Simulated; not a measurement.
Reactions of C₂H₂O₂SSe, SMILES `O=C[Se]C(=O)S`.

Isolated molecules relaxed with PBE0-D4/def2-TZVP; ΔE leaves out vibrations. CCSD(T)/CBS is the MP2 limit (def2-TZVPP, def2-QZVPP) plus CCSD(T) − MP2 in def2-TZVPP, frozen cores. DFT in def2-TZVPP. Elements past krypton have def2 core potentials. For Se, Te outer-core shells are correlated without core-valence functions, which leaves a few kJ/mol of doubt a bond. Scalar relativity is left out up to krypton. Each species was taken in one conformer, which may not be the lowest.

| reaction | CCSD(T)/CBS(def2) (kcal/mol) |
| --- | --- |
| `O=C[Se]C(=O)S` + `OC(F)[SiH3]` → `O=COC(F)[SiH3]` + `O=C(S)[SeH]` | ? |
| `O=C[Se]C(=O)S` + `OC(F)(F)F` → `O=COC(F)(F)F` + `O=C(S)[SeH]` | -1.1 |
| `O=C[Se]C(=O)S` + H₂Se → `O=C(S)[SeH]` + `O=C[SeH]` | -1.5 |
| `O=C[Se]C(=O)S` + H₂Te → `O=C(S)[TeH]` + `O=C[SeH]` | -4.1 |

Problem. Fill in the missing values. (Estimate.)

Solution. The calculation gave: `O=C[Se]C(=O)S` + `OC(F)[SiH3]` → `O=COC(F)[SiH3]` + `O=C(S)[SeH]`: -8.7 kcal/mol.

Largest T1 diagnostic: 0.017, for `O=C[Se]C(=O)S`.

Wall-clock times of runs on species here: PBE0-D4/def2-TZVP vibrational analysis (9 runs), 1.5 s to 3.6 min each. They ran on 2 to 4 threads of various AMD EPYC, Arm Neoverse and Intel Xeon processors (where recorded). Some shared hosts; development build.
